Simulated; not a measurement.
Reactions of `FC(F)(F)[O][GeH2][Cl]`.

Program: an electronic-structure code. Geometries: PBE0-D4/def2-TZVP. ΔE: electronic, gas phase. CCSD(T)/CBS is the MP2 limit (def2-TZVPP, def2-QZVPP) plus CCSD(T) − MP2 in def2-TZVPP, frozen cores. This one scheme is used for every species. Functionals use def2-TZVPP. Elements past krypton have def2 core potentials. For Ge, I, Ti outer-core shells are correlated without core-valence functions, which leaves a few kJ/mol of doubt a bond. Scalar relativity is left out up to krypton. Each species was taken in one conformer, which may not be the lowest.

```json
{"reaction": "`FC(F)(F)[O][GeH2][Cl]` + `S[SiH2]Cl` → `Cl[SiH2][S][GeH2][Cl]` + `OC(F)(F)F`", "r2SCAN-D4 (kJ/mol)": "-21", "PBE0-D4 (kJ/mol)": "-30", "MP2/CBS(def2) (kJ/mol)": "-29", "PBE-D4 (kJ/mol)": "-29", "CCSD(T)/CBS(def2) (kJ/mol)": "-23"}
{"reaction": "`FC(F)(F)[O][GeH2][Cl]` + `CCS[SiH3]` → `FC(F)(F)[O][GeH3]` + `CCS[SiH2]Cl`", "r2SCAN-D4 (kJ/mol)": "-30", "PBE0-D4 (kJ/mol)": "-30", "MP2/CBS(def2) (kJ/mol)": "-34", "PBE-D4 (kJ/mol)": "-30", "CCSD(T)/CBS(def2) (kJ/mol)": "-31"}
{"reaction": "`FC(F)(F)[O][GeH2][Cl]` + `N[SiH](Cl)Cl` → `[NH2][GeH2][Cl]` + `FC(F)(F)O[SiH](Cl)Cl`", "r2SCAN-D4 (kJ/mol)": "-5", "PBE0-D4 (kJ/mol)": "-4", "MP2/CBS(def2) (kJ/mol)": "-7", "PBE-D4 (kJ/mol)": "-4", "CCSD(T)/CBS(def2) (kJ/mol)": "-7"}
{"reaction": "`FC(F)(F)[O][GeH2][Cl]` + `CSB(F)Cl` → `C[S][GeH2][Cl]` + `FB(Cl)OC(F)(F)F`", "r2SCAN-D4 (kJ/mol)": "-45", "PBE0-D4 (kJ/mol)": "-49", "MP2/CBS(def2) (kJ/mol)": "-46", "PBE-D4 (kJ/mol)": "-44", "CCSD(T)/CBS(def2) (kJ/mol)": "-48"}
{"reaction": "`FC(F)(F)[O][GeH2][Cl]` + `BC` → `B[CH2][GeH2][Cl]` + `OC(F)(F)F`", "r2SCAN-D4 (kJ/mol)": "28", "PBE0-D4 (kJ/mol)": "21", "MP2/CBS(def2) (kJ/mol)": "21", "PBE-D4 (kJ/mol)": "21", "CCSD(T)/CBS(def2) (kJ/mol)": "23"}
{"reaction": "`FC(F)(F)[O][GeH2][Cl]` + H₂ → `[Cl][GeH3]` + `OC(F)(F)F`", "r2SCAN-D4 (kJ/mol)": "19", "PBE0-D4 (kJ/mol)": "9", "MP2/CBS(def2) (kJ/mol)": "23", "PBE-D4 (kJ/mol)": "14", "CCSD(T)/CBS(def2) (kJ/mol)": "17"}
{"reaction": "`FC(F)(F)[O][GeH2][Cl]` + `[F][Ti]([F])([F])[I]` → `[F][GeH2][O]C(F)(F)F` + `[F][Ti]([F])([Cl])[I]`", "r2SCAN-D4 (kJ/mol)": "31", "PBE0-D4 (kJ/mol)": "34", "MP2/CBS(def2) (kJ/mol)": "16", "PBE-D4 (kJ/mol)": "34", "CCSD(T)/CBS(def2) (kJ/mol)": "23"}
```

Largest T1 diagnostic: 0.023, for `[F][Ti]([F])([Cl])[I]`.

Wall-clock times of runs on species here (2 to 12 atoms): PBE-D4/def2-TZVPP single point (20 runs), 0.1 to 14 s each on 2 to 4 threads, plus one NVIDIA H100 GPU for 3 of the runs; r2SCAN-D4/def2-TZVPP single point (20 runs), 0.2 to 14 s each on 2 to 4 threads, plus one NVIDIA H100 GPU for 3 of the runs; CCSD(T)/def2-TZVPP single point (20 runs), 0.1 s to 6.7 min each on 2 to 4 threads, plus one NVIDIA H100 GPU for 7 of the runs; PBE0-D4/def2-TZVP vibrational analysis (15 runs), 0.15 s to 11 min each on 2 to 4 threads, plus one NVIDIA H100 GPU for one of the runs. They ran on various AMD EPYC, Arm Neoverse and Intel Xeon processors (where recorded). Some hosts and some GPUs were shared, so the times are rough. The program was a development build.
